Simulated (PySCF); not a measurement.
A species of formula C2H8BNO has this rotational fingerprint, computed with PySCF 2.14.0, PBE0-D3(BJ)/def2-SVP geometry optimisation, gas phase:

```
Rotational constants : A = 12053, B = 2689, C = 2453 MHz
Dipole components    : |μa| = 3.66 D, |μb| = 4.51 D, |μc| = 0.38 D
Inertial defect      : -23.89 u·Å²
κ                    : -0.95
```

Question: Which candidate fits, each taken in the one conformer that was computed?
A. `[CH2:1]=[CH:2][B@@H-:3]([NH3+:4])[OH:5]` with C1–C2–B3–N4 -2°, C2–B3–O5–H -12°
B. `[CH2:1]=[CH:2][O:3][BH2-:4][NH3+:5]` with C1–C2–O3–B4 -157°, C2–O3–B4–N5 87°
C. `[NH3+][B@H-]1CCO1`
D. `[BH2-:1]1[CH2:2][O:3][CH2:4][NH2+:5]1` with N5–B1–C2–O3 -7°, B1–C2–O3–C4 34°, C2–O3–C4–N5 -48°, O3–C4–N5–B1 40°
E. `[CH3:1][NH:2][B:3]([CH3:4])[OH:5]` with C1–N2–B3–C4 0°, N2–B3–O5–H 180°

Answer: B. It is C=CO[BH2-][NH3+], a near-prolate asymmetric top, point group C1. The candidates at the same level (rigid rotor, commonest isotopes):

| SMILES | A (MHz) | B (MHz) | C (MHz) | μa (D) | μb (D) | μc (D) | Δ (u·Å²) | point group | rotor |
| --- | --- | --- | --- | --- | --- | --- | --- | --- | --- |
| C=CO[BH2-][NH3+] | 12053 | 2689 | 2453 | 3.66 | 4.51 | 0.38 | -23.89 | C1 | near-prolate asymmetric top |
| C=C[B@@H-]([NH3+])O | 6965 | 3718 | 2725 | 0.32 | 4.01 | 2.00 | -23.00 | C1 | asymmetric top |
| CNB(C)O | 7629 | 3662 | 2554 | 0.25 | 0.67 | 0.00 | -6.34 | Cs | asymmetric top |
| [BH2-]1COC[NH2+]1 | 6959 | 6648 | 3884 | 2.56 | 3.64 | 0.02 | -18.51 | C1 | asymmetric top |
| [NH3+][B@H-]1CCO1 | 8919 | 4290 | 3503 | 4.44 | 1.31 | 2.64 | -30.19 | C1 | asymmetric top |

`[BH2-]1COC[NH2+]1` has B 147 % too high; `C=C[B@@H-]([NH3+])O` has A 42 % too low; `[NH3+][B@H-]1CCO1` has B 60 % too high; `CNB(C)O` has A 37 % too low. No structure here is proved a minimum.

Cost: 5 timed runs behind this (PBE0-D3(BJ)/def2-SVP geometry optimisation; inputs of 13 atoms) took 21 to 43 s of wall time each (median 34 s), on one thread of various Arm Neoverse and Intel Xeon processors. The hosts were shared with other jobs.
